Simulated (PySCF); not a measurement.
## La(III) with different ligands

Computed with PySCF 2.14.0, BP86, def2-SVP on the ligands, density fitting, scalar-relativistic core potentials, no spin-orbit coupling, vacuum. The metal has lcecp-1-SVP with ECP46. Each complex is relaxed within the symmetry of a template of the same shape. Distances are means of the shortest metal–ligand contacts, charges and spins Mulliken's; removal energies are rigid, with the ligand's formal charge and no counterpoise, so too large; for an anion taken off a cation in vacuum most of it is the attraction of opposite charges, and multiply charged cations can part far more cheaply with an electron moved from ligand to metal. lcecp potentials hold a fixed number of 4f electrons in the core, out of states, spins and gaps. Ligands: NC cyanide bound by N, amd formamidinate.

Order these by the energy to remove one first-named ligand, lowest first.
A. La(NH2)3
B. La(amd)3
C. La(OH)3
D. La(NC)3
E. La(CN)3

E (8.32), D (8.40), B (8.67), A (9.99), C (10.60).

What else do they give?


```json
{"complex": "La(NH2)3", "point group": "D3h", "M–first ligand (Å)": "2.311", "charge on M (e)": "0.81", "dipole (D)": "0.00", "removal of one first-named ligand (eV)": "9.99", "strongest infrared band, degenerate modes summed (cm⁻¹)": "–", "unstable modes (below −25 cm⁻¹)": "not given"}
{"complex": "La(amd)3", "point group": "D3h", "M–first ligand (Å)": "2.549", "charge on M (e)": "0.98", "dipole (D)": "0.00", "removal of one first-named ligand (eV)": "8.67", "strongest infrared band, degenerate modes summed (cm⁻¹)": "1600", "unstable modes (below −25 cm⁻¹)": "0 (lowest -24 cm⁻¹, within noise)"}
{"complex": "La(OH)3", "point group": "C3v", "M–first ligand (Å)": "2.171", "charge on M (e)": "0.97", "dipole (D)": "1.76", "removal of one first-named ligand (eV)": "10.60", "strongest infrared band, degenerate modes summed (cm⁻¹)": "332", "unstable modes (below −25 cm⁻¹)": "0"}
{"complex": "La(CN)3", "point group": "C3v", "M–first ligand (Å)": "2.474", "charge on M (e)": "1.28", "dipole (D)": "4.88", "removal of one first-named ligand (eV)": "8.32", "strongest infrared band, degenerate modes summed (cm⁻¹)": "2152", "unstable modes (below −25 cm⁻¹)": "0"}
{"complex": "La(NC)3", "point group": "D3h", "M–first ligand (Å)": "2.342", "charge on M (e)": "1.32", "dipole (D)": "0.00", "removal of one first-named ligand (eV)": "8.40", "strongest infrared band, degenerate modes summed (cm⁻¹)": "–", "unstable modes (below −25 cm⁻¹)": "1 (soft)"}
```

Members with unstable modes aren't minima as they stand: saddle points kept by symmetry or, where the modes are soft, flat surfaces and noise. Moved off a saddle point of the template and relaxed again: La(NH2)3, La(CN)3. One start shape was tried for each, so a minimum needn't be the lowest isomer.

Time and hardware: 20 timed runs behind this (inputs of 7 to 19 atoms) took 1.1 s to 4.4 min of wall time each (median 22 s), on 2 to 4 threads of various AMD EPYC and Arm Neoverse processors. The hosts were shared, so the times are rough.
